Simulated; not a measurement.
A set of 12 reactions (redistribution), with CCSD(T)/CBS values in kJ/mol:

```json
{"reaction": "`C[SiH](S)Cl` + `N[SiH](N)N[SiH3]` → `C[SiH](S)N[SiH3]` + `N[SiH](N)Cl`", "ΔE": "-3.7"}
{"reaction": "`[NH2][GeH2][Cl]` + `CC#[C][GeH3]` → `CC#[C][GeH2][NH2]` + `[Cl][GeH3]`", "ΔE": "14.3"}
{"reaction": "`F[SiH2][GeH3]` + `CO[Si](O)([SiH3])Cl` → `F[SiH2][GeH2][SiH3]` + `CO[SiH](O)Cl`", "ΔE": "-29.7"}
{"reaction": "`C[NH][Zr]([Cl])([Cl])[O]C` + `C#[C][In]([Cl])[Cl]` → `C#[C][Zr]([Cl])([Cl])[O]C` + `C[NH][In]([Cl])[Cl]`", "ΔE": "55.8"}
{"reaction": "`NB(Cl)[O][GeH3]` + `C#C[SiH3]` → `C#[C][GeH3]` + `NB(Cl)O[SiH3]`", "ΔE": "-45.7"}
{"reaction": "`Cl[SiH2]C#C[SiH2]Cl` + `CO[SiH](F)OC` → `CO[SiH](F)O[SiH2]Cl` + `CC#C[SiH2]Cl`", "ΔE": "-167.9"}
{"reaction": "`CC([SiH3])[SiH2]F` + `C[SiH2]C=O` → `O=C[SiH2][SiH2]F` + `CC(C)[SiH3]`", "ΔE": "63.2"}
{"reaction": "`OC[O][SnH3]` + `C=C=C(F)BC` → `C=C=[C](F)[SnH3]` + `CBOCO`", "ΔE": "-78.1"}
{"reaction": "`C[B](N)[GaH2]` + `[SiH3][SiH2]Cl` → `CB(N)[SiH2][SiH3]` + `[Cl][GaH2]`", "ΔE": "-49.8"}
{"reaction": "`OCCBF` + `C[O][Zn][OH]` → `OBCCO` + `C[O][Zn][F]`", "ΔE": "-23.4"}
{"reaction": "`Cl[SiH]1BC1` + `N/C=C/[SiH3]` → `B1C[SiH2]1` + `N/C=C/[SiH2]Cl`", "ΔE": "-5.8"}
{"reaction": "`C[CH2][AlH][O][SiH3]` + `BrC1=C[SiH2]1` → `[SiH3][O][AlH][Br]` + `CCC1=C[SiH2]1`", "ΔE": "-205.3"}
```

Computed with an electronic-structure code on PBE0-D4/def2-TZVP structures; ΔE is electronic, products minus reactants. CBS: MP2 limit from def2 TZ/QZ plus the TZ coupled-cluster correction, frozen cores. Double bonds are as drawn, so ΔE can hold a change between cis and trans. Functionals use def2-TZVPP. B3LYP here is the variant with VWN-RPA as its local correlation; programs differ in this. def2 core potentials past Kr. For Br, Ga, Ge, In, Sn, Zr outer-core shells are correlated without core-valence functions, which leaves a few kJ/mol of doubt a bond. Scalar relativity is left out up to krypton. One conformer a species, not always the lowest.

(1) Give the mean, mean absolute and largest difference (level minus CCSD(T)/CBS, kJ/mol) for: r2SCAN-D4, PBE0-D4, B3LYP-D4, B2PLYP, r2SCAN, HF/def2-TZVPP, MP2/def2-TZVPP, CCSD/def2-TZVPP, CCSD(T)/def2-TZVPP, HF/def2-QZVPP, MP2/def2-QZVPP, SCS-MP2/def2-QZVPP, MP2/CBS(def2), CCSD/CBS(def2). (Best estimate.)

The largest T1 diagnostic in the set is 0.017, for `C[O][Zn][F]` (customary mark 0.02).

CCSD(T)/CBS is a level of theory with its own doubt, and the functionals carry their triple-zeta basis error, so these figures describe this set and don't rank the functionals.

Answers

(1) The program gave:
| level | mean | mean absolute | largest |
| --- | --- | --- | --- |
| r2SCAN-D4 | 0.9 | 3.0 | -9.2 |
| PBE0-D4 | 0.4 | 2.9 | -7.6 |
| B3LYP-D4 | 1.3 | 2.6 | 10.2 |
| B2PLYP | 0.7 | 1.6 | 5.7 |
| r2SCAN | 1.0 | 2.8 | -8.4 |
| HF/def2-TZVPP | -4.0 | 5.1 | -21.4 |
| MP2/def2-TZVPP | 0.4 | 3.1 | 6.8 |
| CCSD/def2-TZVPP | -0.5 | 2.1 | -6.4 |
| CCSD(T)/def2-TZVPP | 0.3 | 2.7 | -6.8 |
| HF/def2-QZVPP | -4.2 | 5.5 | -21.0 |
| MP2/def2-QZVPP | 0.1 | 2.1 | 7.8 |
| SCS-MP2/def2-QZVPP | 0.3 | 1.0 | 4.0 |
| MP2/CBS(def2) | 0.0 | 2.1 | 8.2 |
| CCSD/CBS(def2) | -0.8 | 1.3 | -4.0 |

Wall times of runs on species here (4 to 15 atoms): PBE0-D4/def2-TZVPP single point (48 runs), 0.6 to 17 s each on 2 to 4 threads, plus one NVIDIA H100 GPU for 5 of the runs; B3LYP-D4/def2-TZVPP single point (48 runs), 0.8 to 24 s each on 2 to 4 threads, plus one NVIDIA H100 GPU for 5 of the runs; CCSD(T)/def2-QZVPP single point, 14 s on 4 threads; MP2/def2-QZVPP single point (45 runs), 3.5 to 47 s each on 2 to 4 threads, plus one NVIDIA H100 GPU for 7 of the runs; CCSD(T)/def2-TZVPP single point (46 runs), 1.4 s to 17 min each on 2 to 4 threads, plus one NVIDIA H100 GPU for 7 of the runs; PBE0-D4/def2-TZVP vibrational analysis (27 runs), 6 s to 5.3 min each on 2 to 4 threads, plus one NVIDIA H100 GPU for 2 of the runs. They ran on various AMD EPYC, Arm Neoverse and Intel Xeon processors (where recorded). Some hosts and some GPUs were shared, so the times are rough. The program was a development build.
